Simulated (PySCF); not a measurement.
# Ionisation energy along the 16-electron series

Calculated with PySCF 2.14 and a two-component X2C-1e Hamiltonian (Gaussian nucleus, no Breit or QED terms), each ion in its own even-tempered basis scaled to its charge; GMP2 freezes 1s2 and drops the highest virtual spinors. Values in eV. NIST values: (m) measured, (s) semi-empirical, (t) theoretical.

```csv
ion,configuration,GHF (spin-free),GMP2 (spin-free),GHF (screened spin-orbit),GMP2 (screened spin-orbit),NIST
Ra⁷²⁺,[Ne] 3s2 3p4,9258.7,9260.2,9051.0,9051.7,9040 ± 70 (t)
Th⁷⁴⁺,[Ne] 3s2 3p4,9776.5,9777.9,9544.5,9545.2,9540 ± 90 (t)
```

Problem. Fill in the row of Ac⁷³⁺.

Solution. configuration: [Ne] 3s2 3p4; GHF (spin-free): 9515.6; GMP2 (spin-free): 9517.2; GHF (screened spin-orbit): 9296.1; GMP2 (screened spin-orbit): 9296.8; NIST: 9290 ± 90 (t).
